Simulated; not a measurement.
Reactions of `[BH2][GaH][F]`.

Gas-phase electronic energies from the program, PBE0-D4/def2-TZVP geometries. CBS: MP2 limit from def2 TZ/QZ plus the TZ coupled-cluster correction, frozen cores. This one scheme is used for every species. Functionals use def2-TZVPP. For Ga, Mg, Se outer-core shells are correlated without core-valence functions, which leaves a few kJ/mol of doubt a bond. Scalar relativity is left out up to krypton. One conformer a species, not always the lowest.

```csv
reaction,PBE0-D4 (kJ/mol),ωB97X-V (kJ/mol),CCSD(T)/def2-SVP (kJ/mol),MP2/CBS(def2) (kJ/mol),CCSD(T)/CBS(def2) (kJ/mol)
`[BH2][GaH][F]` + `[MgH][Cl]` → `[BH2][GaH2]` + `[F][Mg][Cl]`,-68,-65,-74,-81,-76
`[BH2][GaH][F]` + `N=CCl` → `B/N=C\Cl` + `[F][GaH2]`,-141,-132,-148,-136,-128
`[BH2][GaH][F]` + `[CH3][GaH][Se]C` → `C[Se][GaH][F]` + `[BH2][GaH][CH3]`,9,10,10,12,11
`[BH2][GaH][F]` + silanol → `[F][GaH][O][SiH3]` + BH₃,-77,-88,-107,-96,-88
```

Largest T1 diagnostic: 0.014, for `B/N=C\Cl`.

Wall times of runs on species here: PBE0-D4/def2-TZVP vibrational analysis (13 runs), 3.5 s to 3.6 min each. They ran on 2 to 4 threads of various AMD EPYC, Arm Neoverse and Intel Xeon processors (where recorded), plus one NVIDIA H100 GPU for one of the runs. Some shared hosts and GPUs; development build.
